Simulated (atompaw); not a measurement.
# Logarithmic derivatives: germanium, PAW (atompaw)

| Quantity | Value |
| --- | --- |
| Element | germanium |
| Generator | atompaw 4.2.0.5 |
| Type | PAW |
| Functional | PBE |
| Relativity | scalar-relativistic |
| Frozen core | [Ar] 3d10 |
| Valence charge | 4 |
| Reference configuration | 4s2 4p2 |
| Partial waves | 4s (bound): rc 2.80 bohr; 4s channel at 3.85 Ry: rc 1.65 bohr; 4p (bound): rc 2.80 bohr; 4p channel at 3.65 Ry: rc 2.80 bohr |
| Local potential | troulliermartins scheme with l = 2 at 0 Ry, radius 2.35 bohr |
| Core correction | smooth core density matched at 2.55 bohr |
| Augmentation charge | sinc compensation charge, radius 2.40 bohr; PAW radius 2.80 bohr; waves and projectors: custom polynom2 7 10 vanderbiltortho |

The phase is arctan(r·u′/u) with u = r·R(r), unwrapped; energies in Ry, scanned from -3 to 5 Ry. A pole is an energy at which the radial function vanishes at the test radius. The pseudo phase is shifted by a multiple of π to meet the all-electron one at the reference energy, and phase errors are pseudo minus all-electron; the curves can meet again beyond the range given. Levels narrower than the energy grid can be missing from the lists of poles.

```
channel  radius (bohr)  reference energy (Ry)  poles, all-electron  poles, pseudo  unbroken range about the reference energy with phases within 0.05 rad  phase error 1 Ry above the reference energy (rad)
      s           2.80                  -0.86                -0.24          -0.23                                                              below 2.1                                             +0.005
      p           2.80                  -0.29                 0.79           0.76                                                        the whole range                                             -0.006
```

Phases in the s channel:

| E (Ry) | all-electron | pseudo |
| --- | --- | --- |
| -3.00 | 1.318 | 1.321 |
| -2.76 | 1.300 | 1.303 |
| -2.52 | 1.276 | 1.280 |
| -2.28 | 1.244 | 1.248 |
| -2.04 | 1.199 | 1.204 |
| -1.80 | 1.128 | 1.133 |
| -1.56 | 0.998 | 1.004 |
| -1.32 | 0.688 | 0.697 |
| -1.08 | -0.207 | -0.202 |
| -0.84 | -1.088 | -1.088 |
| -0.60 | -1.394 | -1.393 |
| -0.36 | -1.528 | -1.525 |
| -0.12 | -1.606 | -1.602 |
| 0.12 | -1.662 | -1.657 |
| 0.36 | -1.709 | -1.703 |
| 0.60 | -1.753 | -1.746 |
| 0.84 | -1.799 | -1.790 |
| 1.08 | -1.853 | -1.841 |
| 1.32 | -1.920 | -1.905 |
| 1.56 | -2.013 | -1.993 |
| 1.80 | -2.156 | -2.127 |
| 2.04 | -2.400 | -2.355 |
| 2.28 | -2.839 | -2.775 |
| 2.52 | -3.451 | -3.396 |
| 2.76 | -3.924 | -3.901 |
| 3.00 | -4.189 | -4.180 |
| 3.24 | -4.339 | -4.336 |
| 3.48 | -4.434 | -4.433 |
| 3.72 | -4.498 | -4.498 |
| 3.96 | -4.545 | -4.545 |
| 4.20 | -4.581 | -4.580 |
| 4.44 | -4.610 | -4.609 |
| 4.68 | -4.633 | -4.632 |
| 4.92 | -4.654 | -4.652 |

Timing: the atompaw run behind this took 13 s of wall time on one thread (processor not recorded).
